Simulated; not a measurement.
Several starts with the same atoms were relaxed. AlHCl. Multiplicity 2 throughout.

Level of theory: frozen-core CCSD(T)/def2-TZVP, unrestricted.

|  | start | first stationary point | final structure | point group | ΔE (kcal/mol) |
|---|---|---|---|---|---|
| A | bent 120 | minimum | same bonds, bent, 116° | Cs | 0.0 |
| B | bent 150 | minimum | same bonds, bent, 116° | Cs | 0.0 |
| C | bent 90 | minimum | same bonds, bent, 116° | Cs | 0.0 |
| D | linear | minimum | same bonds, bent, 116° | Cs | 0.0 |

ΔE is the electronic energy of the final structure above the lowest one found. Bonds are judged by distance (1.2 times the sum of covalent radii, 1.32 for bridging hydrogen, 1.5 where pieces are held stiffly; atoms across a flat four-ring of two O, N, S or halogen bridges, and doubly bridged s-block atoms, are not joined). An optimiser finds the nearest stationary point, so a lower structure may exist.
D: The run left the line of its start without a push: numerical noise or an electronic solution of lower symmetry bent it.
